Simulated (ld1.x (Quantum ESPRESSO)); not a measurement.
## u(r) = r·R(r): atom against pseudo-atom (Ra)

Columns: radius, all-electron u(r) and pseudo u(r) of the 6d shell (level -1.31 eV) of radium in the configuration [Xe] 4f14 5d10 6s2 6p6 6d0 7s2 7p0; PBE, scalar-relativistic, TM scheme, ld1.x (Quantum ESPRESSO) 7.5.

```json
{"r (bohr)": "0.210", "all-electron": "-0.0728", "pseudo": "-0.0011"}
{"r (bohr)": "0.420", "all-electron": "-0.0334", "pseudo": "-0.0084"}
{"r (bohr)": "0.630", "all-electron": "0.1679", "pseudo": "-0.0269"}
{"r (bohr)": "0.840", "all-electron": "0.1991", "pseudo": "-0.0596"}
{"r (bohr)": "1.050", "all-electron": "0.1082", "pseudo": "-0.1066"}
{"r (bohr)": "1.260", "all-electron": "-0.0238", "pseudo": "-0.1650"}
{"r (bohr)": "1.470", "all-electron": "-0.1530", "pseudo": "-0.2303"}
{"r (bohr)": "1.680", "all-electron": "-0.2622", "pseudo": "-0.2963"}
{"r (bohr)": "1.890", "all-electron": "-0.3472", "pseudo": "-0.3573"}
{"r (bohr)": "2.100", "all-electron": "-0.4092", "pseudo": "-0.4090"}
{"r (bohr)": "2.310", "all-electron": "-0.4517", "pseudo": "-0.4488"}
{"r (bohr)": "2.520", "all-electron": "-0.4786", "pseudo": "-0.4763"}
{"r (bohr)": "2.730", "all-electron": "-0.4935", "pseudo": "-0.4924"}
{"r (bohr)": "2.940", "all-electron": "-0.4996", "pseudo": "-0.4994"}
{"r (bohr)": "3.150", "all-electron": "-0.4992", "pseudo": "-0.4993"}
{"r (bohr)": "3.360", "all-electron": "-0.4942", "pseudo": "-0.4944"}
{"r (bohr)": "3.570", "all-electron": "-0.4860", "pseudo": "-0.4860"}
{"r (bohr)": "3.780", "all-electron": "-0.4754", "pseudo": "-0.4755"}
{"r (bohr)": "3.990", "all-electron": "-0.4632", "pseudo": "-0.4632"}
{"r (bohr)": "4.200", "all-electron": "-0.4497", "pseudo": "-0.4497"}
{"r (bohr)": "4.410", "all-electron": "-0.4352", "pseudo": "-0.4352"}
{"r (bohr)": "4.620", "all-electron": "-0.4198", "pseudo": "-0.4198"}
{"r (bohr)": "4.830", "all-electron": "-0.4039", "pseudo": "-0.4039"}
{"r (bohr)": "5.040", "all-electron": "-0.3874", "pseudo": "-0.3874"}
{"r (bohr)": "5.250", "all-electron": "-0.3707", "pseudo": "-0.3707"}
{"r (bohr)": "5.460", "all-electron": "-0.3539", "pseudo": "-0.3539"}
```

Q: How many radial nodes do the two functions have?

A: The all-electron 6d function has n − l − 1 = 3 (the table is too coarse to show those close to the nucleus); the pseudo-wave has 0, since the states of the same l below it are removed with the core.

Q: Where does each function peak?

A: Outermost all-electron maximum near 2.94 bohr, pseudo maximum near 2.94 bohr (to the table’s step).

Q: Is the pseudo-wave norm-conserving?

A: Yes: the TM scheme keeps the norm inside the radius equal to the all-electron one, which fixes the energy derivative of the logarithmic derivative at the level.

Run time: the run behind this took 2.2 s of wall time on one thread (processor not recorded).
